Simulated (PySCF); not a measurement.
Gas-phase reaction: 2 C2H5F + C2HF3 → C2HF5 + C4H10 (n-butane)

Computed with PySCF and rigid-rotor harmonic-oscillator thermochemistry at 1 bar. † marks an energy on the PBE0/def2-TZVP geometry and frequencies; other levels use their own. MP2 freezes the core. 6-31G* has spherical d functions here. All species are closed-shell singlets. B3LYP is the form with VWN-RPA correlation. MP2 isn't extrapolated to the basis-set limit.

```csv
level,"ΔH°(298 K), kJ"
B3LYP/def2-TZVP†,-158
BLYP/def2-TZVP†,-133
HF/6-31G*,-224
M06-2X/def2-TZVP†,[?]
MP2/def2-SVP†,[?]
MP2/def2-TZVPP†,[?]
PBE0/def2-TZVP,-194
LDA/def2-TZVP†,[?]
```

Task: Some entries are withheld; supply them.

Result: 
- M06-2X/def2-TZVP†, ΔH°(298 K), kJ: -199
- MP2/def2-SVP†, ΔH°(298 K), kJ: -242
- MP2/def2-TZVPP†, ΔH°(298 K), kJ: -214
- LDA/def2-TZVP†, ΔH°(298 K), kJ: -228
